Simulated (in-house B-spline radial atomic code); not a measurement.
# Response and correlation of Og18+

Closed shell [Rn] 5f14. Computed with an all-electron radial atomic-structure program (B-spline basis): Dirac-Hartree-Fock, relativistic RPA (time-dependent Dirac-Hartree-Fock) for the response and second-order many-body perturbation theory for correlation, no-pair Dirac-Coulomb Hamiltonian, finite nucleus.

The configuration is carried over from the isoelectronic series.

Command:
```bash
python run_mb.py task.json out
```
Settings (nuclear radius in fm, box in bohr, cutoff in hartree):
```
basis_form          2
Z                   118
core_configuration  [Rn] 5f14
rms_radius          6.13519
mass_number         295
speed_of_light      137.036
box_radius          4.268
lmax                7
intervals           58
virtual_cutoff      348100.0
```

Run time, properties included: 21 s on 1 thread of Intel(R) Xeon(R) 6975P-C, with other jobs on the host.

| multipole (bohr³, bohr⁵, bohr⁷) | uncoupled | coupled RPA |
| --- | --- | --- |
| dipole | 0.91344 | ? |
| quadrupole | 0.38319 | 0.39942 |
| octupole | 0.65583 | 0.75307 |

**Question.** What is the coupled dipole polarisability?

**Answer.** 0.6997 atomic units, -23 % against the uncoupled value.

**Question.** Which subshells carry the dipole polarisability?

**Answer.** 6p3/2 69.0 %, 5f7/2 12.8 %, 5f5/2 8.9 %.

**Question.** What does the dipole shielding factor come to?

**Answer.** The dipole shielding factor is 0.854, against the exact N/Z = 100/118 = 0.847 of the non-relativistic theorem.

Dipole polarisability at imaginary frequency:

| u (Eh) | α(iu) (bohr³) |
| --- | --- |
| 0 | 0.6997 |
| 1.66 | 0.612 |
| 4.14 | 0.4098 |
| 8.28 | 0.2249 |
| 12.4 | 0.1396 |
| 16.6 | 0.09396 |
| 24.8 | 0.05207 |
| 33.1 | 0.0335 |
| 41.4 | 0.02371 |
| 58 | 0.014 |
| 82.8 | 0.007915 |
| 124 | 0.004035 |
| 166 | 0.002429 |
| 248 | 0.001175 |
| 414 | 0.0004484 |
| 828 | 0.0001168 |

**Question.** What dispersion coefficients follow for two such ions (the dispersion part alone)?

**Answer.** C6 = (3/π)∫α(iu)²du = 1.95 hartree·bohr⁶ and C8 = 6.548 hartree·bohr⁸.

Lowest J = 1 odd-parity excitations:

```
energy (eV)  oscillator strength  leading channel  weight
     67.325               0.0271     6p3/2 → d3/2   0.948
      85.43                 2.79     6p3/2 → d5/2   0.914
      116.3                 1.48     6p3/2 → s1/2   0.993
     153.96              0.00116     5f5/2 → d3/2   0.557
      157.2                 0.36     5f7/2 → d5/2   0.473
     161.55                 2.63     6p1/2 → d3/2   0.682
     165.39                0.794     5f5/2 → d5/2    0.85
     201.75             0.000937     6p3/2 → d3/2   0.942
```

Second-order correlation energy by the highest angular momentum of the excited pair (hartree): s -0.07421, p -0.4287, d -1.015, f -1.671, g -2.836, h -0.9524, i -0.4455, k -0.2212.

**Question.** What is the second-order correlation energy at the partial-wave limit?

**Answer.** The listed waves sum to -7.6437 hartree; extrapolating the increments as (l + 1/2)⁻⁴ gives -8.0959 hartree, -2.2 eV per electron.
